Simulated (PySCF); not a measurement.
Molfile (atoms numbered from 1):
```
C7H7
     RDKit          3D

 14 14  0  0  0  0  0  0  0  0999 V2000
   -1.3484    0.8767   -0.0670 C   0  0  0  0  0  0  0  0  0  0  0  0
   -1.5250   -0.5087   -0.0471 C   0  0  0  0  0  0  0  0  0  0  0  0
   -0.5526   -1.5100    0.0044 C   0  0  0  0  0  0  0  0  0  0  0  0
    0.8367   -1.3734    0.0497 C   0  0  0  0  0  0  0  0  0  0  0  0
    1.5968   -0.2015    0.0536 C   0  0  0  0  0  0  0  0  0  0  0  0
    1.1552    1.1229    0.0135 C   0  0  0  0  0  0  0  0  0  0  0  0
   -0.1554    1.6028   -0.0399 C   0  0  0  0  0  0  0  0  0  0  0  0
   -2.2658    1.4719   -0.1093 H   0  0  0  0  0  0  0  0  0  0  0  0
   -2.5626   -0.8554   -0.0760 H   0  0  0  0  0  0  0  0  0  0  0  0
   -0.9290   -2.5376    0.0107 H   0  0  0  0  0  0  0  0  0  0  0  0
    1.4048   -2.3081    0.0868 H   0  0  0  0  0  0  0  0  0  0  0  0
    2.6818   -0.3393    0.0933 H   0  0  0  0  0  0  0  0  0  0  0  0
    1.9399    1.8857    0.0258 H   0  0  0  0  0  0  0  0  0  0  0  0
   -0.2617    2.6917   -0.0639 H   0  0  0  0  0  0  0  0  0  0  0  0
  1  2  2  0
  2  3  1  0
  3  4  2  0
  4  5  1  0
  5  6  1  0
  6  7  2  0
  7  1  1  0
  1  8  1  0
  2  9  1  0
  3 10  1  0
  4 11  1  0
  5 12  1  0
  6 13  1  0
  7 14  1  0
M  CHG  1   5   1
M  END
```

Geometry: PBE0-D3(BJ)/def2-SVP; GIAO absolute shieldings from PySCF 2.14, gas phase, non-relativistic, averaged over equivalent atoms.

At PBE0/pcSseg-1 (154 basis functions, 14 s wall time on 1 thread of an x86-64 server CPU, shared host):
```json
{"atoms": "C1/C2/C3/C4/C5/C6/C7", "σ (ppm)": "22.5"}
{"atoms": "H8/H9/H10/H11/H12/H13/H14", "σ (ppm)": "21.89"}
```

Question: Estimate the result of repeating the calculation with B97-2/pcSseg-2.

Answer: 
| atoms | σ at B97-2/pcSseg-2 | change |
| --- | --- | --- |
| C1/C2/C3/C4/C5/C6/C7 | 21.1 | -1.4 |
| H8/H9/H10/H11/H12/H13/H14 | 21.99 | +0.10 |

The largest change is at C1/C2/C3/C4/C5/C6/C7 (aromatic CH). Cost: 350 basis functions, 57 s wall time on 1 thread of an x86-64 server CPU, shared host.
